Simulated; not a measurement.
U40+, configuration [Kr] 4d10 4f6. Calculated with a radial shooting solver on a logarithmic mesh with Libxc functionals: Dirac Kohn-Sham, PBE, spin-unpolarised, spherical densities, point nucleus; open shells are shared between the two j in proportion to 2j + 1.

Unscreened Slater integrals over Kohn-Sham orbitals (cm^-1). Large and small components are both included.

integral,value
"F0(4f7/2,4f7/2)",633820
"F2(4f7/2,4f7/2)",337920
"F4(4f7/2,4f7/2)",221080
"F6(4f7/2,4f7/2)",161950
"F0(4f7/2,4f5/2)",637610
"F2(4f7/2,4f5/2)",339290
"F4(4f7/2,4f5/2)",221840
"G2(4f7/2,4f5/2)",335680
"G4(4f7/2,4f5/2)",219570
"G6(4f7/2,4f5/2)",160820
"F0(4f7/2,4d5/2)",604180
"F2(4f7/2,4d5/2)",301020
"F4(4f7/2,4d5/2)",195400
"G1(4f7/2,4d5/2)",308540
"G3(4f7/2,4d5/2)",212830
"G5(4f7/2,4d5/2)",156360
"F0(4f7/2,4d3/2)",612810
"F2(4f7/2,4d3/2)",306970
"G3(4f7/2,4d3/2)",219200
"G5(4f7/2,4d3/2)",160490
"F0(4f5/2,4f5/2)",641500
"F2(4f5/2,4f5/2)",340800
"F4(4f5/2,4f5/2)",222690
"F0(4f5/2,4d5/2)",607380
"F2(4f5/2,4d5/2)",300920
"F4(4f5/2,4d5/2)",194780
"G1(4f5/2,4d5/2)",305080
"G3(4f5/2,4d5/2)",210540
"G5(4f5/2,4d5/2)",154690
"F0(4f5/2,4d3/2)",616180
"F2(4f5/2,4d3/2)",307050
"G1(4f5/2,4d3/2)",320440
"G3(4f5/2,4d3/2)",219440
"F0(4d5/2,4d5/2)",588270
"F2(4d5/2,4d5/2)",299640
"F4(4d5/2,4d5/2)",203560
"F0(4d5/2,4d3/2)",595830
"F2(4d5/2,4d3/2)",302570
"G2(4d5/2,4d3/2)",300180
"G4(4d5/2,4d3/2)",204010
"F0(4d3/2,4d3/2)",603820
"F2(4d3/2,4d3/2)",306260

Cost: the calculation behind this took 0.12 s (wall time) on one thread (processor not recorded).
